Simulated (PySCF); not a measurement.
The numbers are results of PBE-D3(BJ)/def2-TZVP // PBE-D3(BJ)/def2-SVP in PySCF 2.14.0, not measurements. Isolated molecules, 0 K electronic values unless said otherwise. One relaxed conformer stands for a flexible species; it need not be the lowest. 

Reference species: [Zr(OCH3)4] (neutral, multiplicity 1).

* **LUMO**: -0.54 eV
* **mean distance from the central atom to its bonded neighbours**: 1.945 Å

Changed species: [Zr(OCH3)3(SH)] (1 of 4 OCH3 replaced by SH; the reference has 0 of 4 OCH3 replaced by SH).

Question: Give the shifts of the LUMO and mean distance from the central atom to its bonded neighbours.

Answer: the LUMO decreases by 0.75 eV, to -1.29 eV; the mean distance from the central atom to its bonded neighbours goes up by 0.128 Å, to 2.073 Å.
